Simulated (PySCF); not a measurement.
A GIAO shielding run with PySCF 2.14 (density fitting, scalar relativity only through the core potential, gas phase) on SMILES [CH3][Ge]([CH3])([CH3])[I], C$_{3}$H$_{9}$GeI:

```
$ OMP_NUM_THREADS=1 python probes_run.py task.json out

{"job": {"kind": "nmr", "xc": "PBE", "basis": {"default": "pcSseg-1", "Ge": "pcSseg-2", "I": "def2-TZVP"}, "pop": false}, "charge": 0, "multiplicity": 1}
Ge     0.004370    -0.003159     0.368300
I      0.046662     0.002361     2.919832
C      1.860824    -0.013908    -0.218915
H      2.394898     0.856818     0.186675
H      1.900979     0.023876    -1.318916
H      2.364400    -0.928413     0.124428
C     -0.926684     1.618335    -0.176353
H     -1.958719     1.611249     0.201338
H     -0.950013     1.681789    -1.275477
H     -0.412437     2.505142     0.219797
C     -0.947445    -1.614995    -0.167158
H     -1.978092    -1.594052     0.213635
H     -0.442792    -2.505388     0.232100
H     -0.975370    -1.683455    -1.266057
```

Hardware: 1 thread of an Intel Xeon, shared host.

**Question.** How large is the calculation?

**Answer.** 84 electrons, 209 basis functions and 1036 auxiliary functions.

**Question.** How long does it take, and how much memory does it need?

**Answer.** 2.3 min of wall time, with 15 SCF cycles; peak memory 1.1 GiB. Times on a shared host scatter by some tens of per cent.

**Question.** And these other runs on the same molecule and hardware: GIAO shielding at B3LYP/pcSseg-1 (pcSseg-2 on Ge, def2-TZVP on I); GIAO shielding at PBE0/pcSseg-1 (pcSseg-2 on Ge, def2-TZVP on I)?

**Answer.** B3LYP/pcSseg-1 (pcSseg-2 on Ge, def2-TZVP on I): 209 functions, 93 s; PBE0/pcSseg-1 (pcSseg-2 on Ge, def2-TZVP on I): 209 functions, 2 min.
